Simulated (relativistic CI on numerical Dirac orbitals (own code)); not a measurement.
Radial Dirac CI calculation of Pm²⁺.

Command:

```sh
python run_levels.py task.json out
```

Input:

```
atom Pm  Z=61  charge=2  electrons=59
nucleus A=145  rms_radius_fm=4.9620
hamiltonian dirac-coulomb  breit=on  qed=on  c_scale=1
orbitals kli  potential=per-configuration
slater_scale 1
correlation none
mixing on
grid step=0.0125 r_max=86.5
scf mixing=0.4 start=green max_iterations=30 tolerance=2e-08 node_fill=0.05
configurations
  [Xe] 4f5
  [Xe] 4f4 6s
end
```

Output:

```
SCF 1: [Xe] 4f5
 iter      energy (Ha)   residual   last orbital (Ha)
    1    -10005.591756   1.93e+00     -2.30795
    2    -10020.298065   6.17e-01     -1.62455
    3    -10021.294845   2.34e-01     -1.53409
    4    -10021.496504   9.34e-02     -1.56227
    5    -10021.513267   3.52e-02     -1.55069
    6    -10021.511478   3.78e-03     -1.55020
    7    -10021.511068   2.50e-03     -1.55356
    8    -10021.510505   1.22e-04     -1.55468
    9    -10021.510488   4.25e-05     -1.55470
   10    -10021.510482   1.76e-06     -1.55471
   11    -10021.510482   9.10e-07     -1.55471
   12    -10021.510482   4.91e-08     -1.55471
   13    -10021.510482   8.62e-09     -1.55471
SCF 2: [Xe] 4f4 6s
 iter      energy (Ha)   residual   last orbital (Ha)
    1    -10008.102043   1.72e+00     -0.84857
    2    -10020.151826   6.45e-01     -0.70460
    3    -10021.295029   2.11e-01     -0.66330
    4    -10021.454359   1.09e-01     -0.65884
    5    -10021.463498   4.41e-02     -0.65489
    6    -10021.459587   1.09e-02     -0.65008
    7    -10021.460756   2.41e-03     -0.65069
    8    -10021.461220   1.25e-03     -0.65092
    9    -10021.461085   5.03e-05     -0.65080
   10    -10021.461080   7.19e-06     -0.65079
   11    -10021.461079   1.84e-07     -0.65079
   12    -10021.461079   2.02e-09     -0.65079
orbital energies (Ha): 4p3/2 -9.1880  4d3/2 -5.3662  4d5/2 -5.2079  5s -2.2955  5p1/2 -1.6747  5p3/2 -1.5547  4f5/2 -0.8506  4f7/2 -0.8332
configuration averages (Ha): Dirac-Coulomb, Breit, QED
  4f5                         -10021.510482    8.785905    5.874692
  4f4 6s                      -10021.461079    8.789621    5.875625
levels: no., configuration, term, J, E (cm-1), weight
   1 4f5                    6H*  5/2              0.0  0.98
   2 4f5                    6H*  7/2            774.8  0.98
   3 4f5                    6H*  9/2           1706.4  0.99
   4 4f5                    6H*  11/2          2762.3  0.99
   5 4f5                    6H*  13/2          3913.8  0.98
   6 4f5                    6H*  15/2          5135.8  0.97
   7 4f5                    6F*  1/2           6592.8  0.98
   8 4f5                    6F*  3/2           6817.9  0.97
   9 4f5                    6F*  5/2           7245.7  0.96
  10 4f5                    6F*  7/2           7932.9  0.97
  11 4f5                    6F*  9/2           8869.1  0.98
  12 4f5                    6F*  11/2         10003.0  0.99
  13 4f4 6s                 6I   7/2          14862.7  0.98
  14 4f4 6s                 6I   9/2          15662.6  0.87
lowest total energy -10007.071383 Ha
end: converged
```

Against the reference input this run has: iteration limit 30. The reference run ends at -10007.071383 Ha with Breit and QED terms. The change (iteration limit 30) leaves the energy and the levels as they were.

With so few configurations and no correlation, terms lie too far apart (by 10 to 50 % or more near neutrality), their order can be wrong, and levels of other configurations are missing. Terms and fine structure of an open d or f shell near neutrality can be off by tens of per cent either way. Levels that differ in their count of f electrons can be misplaced by tens of thousands of cm⁻¹.
